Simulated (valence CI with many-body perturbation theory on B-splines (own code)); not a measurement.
**Forbidden lines of Pu VI**

Method: configuration interaction combined with many-body perturbation theory (CI+MBPT): three valence electrons over a frozen Dirac-Fock core [Rn], a basis of 8 s, 8 p, 9 d, 9 f, 6 g, 3 h, 2 i functions for each j, with the one-electron correlation potential Σ1 (screened to all orders), the two-electron term Σ2, the three-electron term Σ3, Breit, model QED; the open f shell's mean field enters the energy denominators; selected single and double excitations, second order for the rest, scaled by the run's own slope (own B-spline code, finite nucleus).

With an open or low-lying f shell, different configurations can be misplaced against each other by up to about 5,000 cm⁻¹. No measured spectrum was set against this ion. As an estimate, terms of the open shell hold to a few per cent of their energy, and close levels can change places. Core correlation moves these levels by up to 3400 cm⁻¹, and in measured spectra 5 to 20 % of such shifts remained as error; rates that hang on mixing are uncertain with them. The list stops below the first excitations out of the core. Only levels of the ground parity were solved; by the run's estimate the other parity begins above the list, which can be wrong where configurations are misplaced.

Lines 51 to 100 of 120 in falling wavelength, among levels below 13.049 eV, chosen from the decays that carry over 1 % of a level's rate. Wavelengths and rates use the calculated energies, so an error of 2000 cm⁻¹ moves a line at 10290 Å by 21 % and its rate by three times that or more. Weak lines are less certain than strong ones. Lines between different terms over intervals too small for the method are left out, as are lines whose strength nearly cancels.

Names give the largest LS component (configuration and term), which can be under half, so a name can repeat, a term be missing and a line seem to break the LS rules; names also repeat where a configuration has a term twice. Letters in brackets count levels of one name in rising energy.

| λ vac (Å) | Upper | Lower | Type | A (s⁻¹) | Branch % |
| --- | --- | --- | --- | --- | --- |
| 10290 | 5f3 2H°_11/2 [a] | 5f3 2G°_9/2 [a] | M1 | 6.93e+00 | 48.9 |
| 10150 | 5f3 2P°_1/2 | 5f3 2D°_3/2 [a] | M1 | 6.43e+00 | 49.4 |
| 9963 | 5f3 2D°_3/2 [a] | 5f3 4F°_5/2 | M1 | 5.52e+00 | 34.2 |
| 9813 | 5f3 2L°_15/2 [a] | 5f3 4I°_15/2 | M1 | 8.05e+00 | 39.8 |
| 9721 | 5f3 4D°_5/2 | 5f3 4G°_5/2 | M1 | 2.82e+00 | 24.6 |
| 9458 | 5f3 2D°_3/2 [b] | 5f3 4D°_1/2 | M1 | 1.15e+01 | 29.6 |
| 9363 | 5f3 4G°_11/2 | 5f3 4F°_9/2 | M1 | 3.31e-01 | 1.9 |
| 9339 | 5f3 2H°_9/2 [a] | 5f3 4F°_9/2 | M1 | 1.35e+01 | 50.2 |
| 9167 | 5f3 2H°_11/2 [a] | 5f3 4I°_13/2 | M1 | 2.94e+00 | 20.7 |
| 8873 | 5f3 2K°_13/2 | 5f3 4I°_13/2 | M1 | 4.32e+00 | 15.9 |
| 8815 | 5f3 2D°_5/2 [a] | 5f3 4G°_7/2 | M1 | 1.79e+00 | 7.8 |
| 8594 | 5f3 2D°_3/2 [b] | 5f3 2D°_3/2 [a] | M1 | 1.51e+01 | 38.9 |
| 8448 | 5f3 2G°_7/2 [a] | 5f3 4F°_5/2 | M1 | 2.97e+00 | 13.0 |
| 8415 | 5f3 2H°_9/2 [b] | 5f3 4G°_9/2 | M1 | 5.04e+00 | 15.1 |
| 8315 | 5f3 2H°_9/2 [b] | 5f3 2G°_7/2 [a] | M1 | 1.33e+01 | 40.0 |
| 8124 | 5f3 4G°_9/2 | 5f3 2G°_9/2 [a] | M1 | 8.25e+00 | 39.2 |
| 7956 | 5f3 4D°_5/2 | 5f3 4F°_5/2 | M1 | 1.72e+00 | 15.0 |
| 7716 | 5f3 4D°_7/2 | 5f3 4F°_9/2 | M1 | 3.29e-01 | 3.1 |
| 7589 | 5f3 2H°_9/2 [a] | 5f3 4G°_7/2 | M1 | 7.31e+00 | 27.1 |
| 7508 | 5f3 4D°_3/2 | 5f3 4S°_3/2 | M1 | 1.34e+01 | 73.2 |
| 7427 | 5f3 2I°_13/2 | 5f3 2K°_13/2 | M1 | 3.57e+00 | 28.4 |
| 7425 | 5f3 4D°_3/2 | 5f3 4G°_5/2 | M1 | 2.26e+00 | 12.3 |
| 7233 | 5f3 2I°_13/2 | 5f3 2H°_11/2 [a] | M1 | 2.15e+00 | 17.1 |
| 7052 | 5f3 2L°_15/2 [b] | 5f3 2K°_13/2 | M1 | 1.99e+01 | 56.6 |
| 6928 | 5f3 2D°_5/2 [a] | 5f3 4F°_7/2 | M1 | 1.02e+01 | 44.3 |
| 6906 | 5f3 2H°_9/2 [b] | 5f3 2H°_11/2 [a] | M1 | 3.90e+00 | 11.7 |
| 6790 | 5f3 2G°_9/2 [a] | 5f3 4I°_9/2 | M1 | 1.51e+01 | 90.4 |
| 6788 | 5f3 2D°_5/2 [a] | 5f3 4S°_3/2 | M1 | 5.15e+00 | 22.4 |
| 6719 | 5f3 2D°_5/2 [a] | 5f3 4G°_5/2 | M1 | 1.02e+00 | 4.4 |
| 6680 | 5f3 2D°_3/2 [a] | 5f3 4F°_3/2 | M1 | 2.87e+00 | 17.8 |
| 6503 | 5f3 2L°_15/2 [a] | 5f3 4I°_13/2 | M1 | 1.17e+01 | 57.9 |
| 6481 | 5f3 4D°_7/2 | 5f3 4G°_7/2 | M1 | 5.74e-01 | 5.3 |
| 6421 | 5f3 2H°_9/2 [b] | 5f3 4F°_9/2 | M1 | 4.38e+00 | 13.2 |
| 6349 | 5f3 4D°_3/2 | 5f3 4F°_5/2 | M1 | 6.24e-01 | 3.4 |
| 6294 | 5f3 2H°_11/2 [b] | 5f3 2G°_9/2 [a] | M1 | 3.22e+00 | 35.6 |
| 6265 | 5f3 4F°_9/2 | 5f3 4I°_11/2 | M1 | 2.38e+00 | 16.3 |
| 6237 | 5f3 4D°_1/2 | 5f3 4F°_3/2 | M1 | 9.09e+00 | 74.9 |
| 6147 | 5f3 2H°_9/2 [a] | 5f3 4F°_7/2 | M1 | 5.88e-01 | 2.2 |
| 5863 | 5f3 2H°_11/2 [a] | 5f3 4I°_11/2 | M1 | 4.09e+00 | 28.9 |
| 5854 | 5f3 2H°_11/2 [b] | 5f3 4I°_13/2 | M1 | 2.98e+00 | 32.9 |
| 5826 | 5f3 2D°_5/2 [a] | 5f3 4F°_5/2 | M1 | 1.99e+00 | 8.7 |
| 5742 | 5f3 2K°_13/2 | 5f3 4I°_11/2 | M1 | 2.29e+01 | 84.1 |
| 5728 | 5f3 2P°_1/2 | 5f3 4S°_3/2 | M1 | 3.07e+00 | 23.6 |
| 5713 | 5f3 4D°_5/2 | 5f3 4F°_3/2 | M1 | 5.99e+00 | 52.3 |
| 5622 | 5f3 4F°_7/2 | 5f3 4I°_9/2 | M1 | 1.71e+00 | 76.1 |
| 5542 | 5f3 2H°_9/2 [b] | 5f3 4G°_7/2 | M1 | 2.69e+00 | 8.1 |
| 5400 | 5f3 4D°_7/2 | 5f3 4F°_7/2 | M1 | 1.26e-01 | 1.2 |
| 5272 | 5f3 4D°_7/2 | 5f3 4G°_5/2 | M1 | 3.45e-01 | 3.2 |
| 5197 | 5f3 2D°_3/2 [b] | 5f3 4S°_3/2 | M1 | 6.73e-01 | 1.7 |
| 5181 | 5f3 4G°_11/2 | 5f3 2G°_9/2 [a] | M1 | 2.25e+00 | 13.0 |

Time and hardware: the run behind this took 2.2 min of wall time on one thread of Intel Xeon at 2.3 GHz. The host was shared with other jobs, which can slow a run.
